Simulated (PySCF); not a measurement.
Match each property card to its molecule.

Structures:
1. `CC[Si@H]1C=CC=C1CF`
2. `C=C[Si](F)(F)C=C`
3. `c1c(occ1)CSC`
4. `O=Cc1cccc(Cl)c1`

Card P (geometry PBE0-D3(BJ)/def2-TZVP):
* Rotational constants A, B, C: 3.864, 1.078, 1.000 GHz
* Point group: C1
* 13C chemical shifts (computed TMS as zero) by class (GIAO B97-2/pcSseg-2): 163.4 (1 C), 146.3 (1 C), 118.4 (1 C), 113.9 (1 C), 35.7 (1 C), 19.2 (1 C) ppm
* HOMO energy (B97-2/pcSseg-2): -6.00 eV

Card Q (geometry PBE0-D3(BJ)/def2-TZVP):
* Rotational constants A, B, C: 3.203, 0.820, 0.653 GHz
* Isotropic shieldings of nuclei other than C and H, by class (GIAO B97-2/pcSseg-2): -310 (1 O), 703 (1 Cl) ppm
* HOMO energy (B97-2/pcSseg-2): -7.36 eV
* 13C chemical shifts (computed TMS as zero) by class (GIAO B97-2/pcSseg-2): 196.9 (1 C), 148.5 (1 C), 144.4 (1 C), 141.8 (1 C), 141.8 (1 C), 136.5 (1 C), 131.6 (1 C) ppm

Card R (geometry PBE0-D3(BJ)/def2-SVP):
- Rotational constants A, B, C: 2.875, 1.606, 1.437 GHz
- Static isotropic polarisability (CAM-B3LYP/def2-SVPD): 71.3 au
- HOMO energy (CAM-B3LYP/def2-SVPD): -9.58 eV
- Lowest triplet excitation (Tamm–Dancoff) (TDA CAM-B3LYP/def2-SVPD): 4.12 eV
- Core binding energies (ΔSCF SCAN, pcX-2 on the ionised atom, pcseg-1 elsewhere, spin-free X2C, 2p3/2 from a spin–orbit splitting computed afterwards within the 2p shell): Si2p3/2 108.4, C1s 290.5 (×2), C1s 290.9 (×2), F1s 692.2 (×2), Si1s 1848.6 eV
- 13C chemical shifts (computed TMS as zero) by class (GIAO PBE0/pcSseg-1): 149.1 (2 C), 135.8 (2 C) ppm

Card S (geometry PBE0-D3(BJ)/def2-SVP):
- Rotational constants A, B, C: 1.563, 1.234, 0.740 GHz
- Static isotropic polarisability (B3LYP/def2-SVPD): 109.6 au
- Point group: C1
- Vertical ionisation energy (ΔSCF B3LYP/def2-SVPD): 8.42 eV
- Lowest singlet excitation (TDDFT B3LYP/def2-SVPD): 4.17 eV (297 nm, f = 0.081)
- Lowest triplet excitation (Tamm–Dancoff) (TDA B3LYP/def2-SVPD): 2.59 eV
- Isotropic shieldings of nuclei other than C and H, by class (GIAO PBE0/pcSseg-1): 413 (1 F), 360 (1 Si) ppm

Each SMILES stands for a single optimised conformer of the isolated species, non-relativistic unless stated. Electronic properties by PySCF. NMR classes are plain means over equivalent atoms (diastereotopic ones count apart unless rotation or inversion swaps them), as if these changed places fast.

**Question.** Which card belongs to which structure?

**Answer.** P = 3, Q = 4, R = 2, S = 1. What ties each card to its structure:
- 1 (card S), C7H11FSi, monoisotopic mass 142.1 u, 9 heavy atoms: an asymmetric top with C = 0.740 GHz; polarisability 109.6 au for 76 electrons.
- 2 (card R), C4H6F2Si, monoisotopic mass 120.0 u, 7 heavy atoms: 4 C in 2 classes; core lines of C, F and Si; the least shielded carbon (149.1 ppm) is a carbon bonded to C and 2 H; an asymmetric top with C = 1.437 GHz, the highest such constant on the cards; polarisability 71.3 au for 62 electrons.
- 3 (card P), C6H8OS, monoisotopic mass 128.0 u, 8 heavy atoms: 6 C in 6 classes; the least shielded carbon (163.4 ppm) is a substituted aromatic carbon; an asymmetric top with C = 1.000 GHz.
- 4 (card Q), C7H5ClO, monoisotopic mass 140.0 u, 9 heavy atoms: 7 C in 7 classes; the least shielded carbon (196.9 ppm) is an aldehyde carbon; an asymmetric top with C = 0.653 GHz, the lowest such constant on the cards.

Timing: 11 timed runs behind this (inputs of 13 to 20 atoms) took 22 s to 14 min of wall time each (median 3.2 min), on 1 to 2 threads of various Arm Neoverse and Intel Xeon processors. Of these: PBE0/pcSseg-1 NMR shielding (2 runs, 13 to 20 atoms), 22 to 75 s each on one thread; B97-2/pcSseg-2 NMR shielding (2 runs, 14 to 16 atoms), 77 s to 4.2 min each on 2 threads; TDDFT CAM-B3LYP/def2-SVPD (13 atoms), 3.2 min on one thread; PBE0-D3(BJ)/def2-SVP geometry optimisation (2 runs, 13 to 20 atoms), 2.1 to 7.1 min each on one thread; TDDFT B3LYP/def2-SVPD (20 atoms), 6.1 min on one thread; PBE0-D3(BJ)/def2-TZVP geometry optimisation (2 runs, 14 to 16 atoms), 8.2 to 14 min each on 2 threads. Each time covers all that its run computed. The hosts were shared with other jobs, which can slow a run.
